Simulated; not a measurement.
CH6AlNO (`OC[NH][AlH2]`). Charge 0, multiplicity 1.

Z-matrix (Å, degrees):
```
C
N 1 1.433
O 1 1.409 2 113.4
H 1 1.099 2 108.2 3 123.6
H 1 1.095 2 111.8 3 -117.7
Al 2 1.775 1 127.9 3 -118.6
H 2 1.011 1 111.3 3 62.9
H 3 0.962 1 107.4 2 55.4
H 6 1.583 2 116.8 1 2.5
H 6 1.582 2 117.7 1 -178.0
```

Task: What are the harmonic wavenumbers in cm⁻¹ at PBE0-D4/def2-TZVP (finite differences of forces, unscaled)? (An estimate is asked.)

Result: The calculation gave: 103, 199, 244, 333, 460, 532, 594, 638, 741, 801, 1016, 1062, 1154, 1217, 1360, 1409, 1442, 1516, 1936, 1946, 3010, 3069, 3582, 3842.

Task: Is this a minimum?

Result: Yes, all 24 modes are real.

Task: Give the ideal-gas thermochemistry at 298.15 K and 1 bar (rigid rotor, harmonic oscillator; point group C1, symmetry number 1).

Result: Zero-point energy 192.6 kJ/mol; H(298) − E = 211.0 kJ/mol; entropy 316.6 J/(mol·K), of which translation 162.7, rotation 105.7, vibration 48.2; G(298) − E = 116.6 kJ/mol.

Task: Rotational constants (cm⁻¹)?

Result: 0.6993, 0.0861, 0.08535.

Wall times of runs on this molecule (10 atoms): PBE0-D4/def2-TZVP relaxation, 25 s; PBE0-D4/def2-TZVP vibrational analysis, 2.1 min. They ran on 2 threads of AMD EPYC 7R32. The hosts were shared, and the program was a development build.
